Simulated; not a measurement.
Isoelectronic series with 20 electrons, each ion in its NIST ground configuration. Method: scalar-relativistic Kohn-Sham, LDA (Slater exchange, Perdew-Wang correlation), spin-polarised, spherical densities, point nucleus; open shells are filled with parallel spins first (spin-orbit coupling, left out, can overturn this in heavy ions); computed with a radial shooting solver on a logarithmic mesh with Libxc functionals. Total energies (hartree) and orbital eigenvalues (hartree) (* marks an orbital that is empty in some or all of the ions):

ion	configuration	E (hartree)	4s up*	3d down*	3d up	3p down	3p up
Dy46+	[Ar] 3d2	-10295.1843	-83.03684	-138.0801	-138.5890	-150.0862	-150.4938
W54+	[Ar] 3d2	-13311.2330	-113.3322	-186.7320	-187.3202	-202.3460	-202.8161
Pb62+	[Ar] 3d2	-16807.7257	-149.2024	-242.8168	-243.4849	-263.0687	-263.6034
Th70+	[Ar] 3d2	-20841.7499	-191.2839	-306.4350	-307.1835	-332.6478	-333.2492
Cf78+	[Ar] 3d2	-25493.9695	-240.4803	-377.6995	-378.5293	-411.5420	-412.2130
Sg86+	[Ar] 3d2	-30885.4127	-298.1447	-456.7332	-457.6452	-500.2815	-501.0253

Run times: 6 timed runs behind this took 0.14 to 0.16 s of wall time each (median 0.15 s), on one thread (processor not recorded).
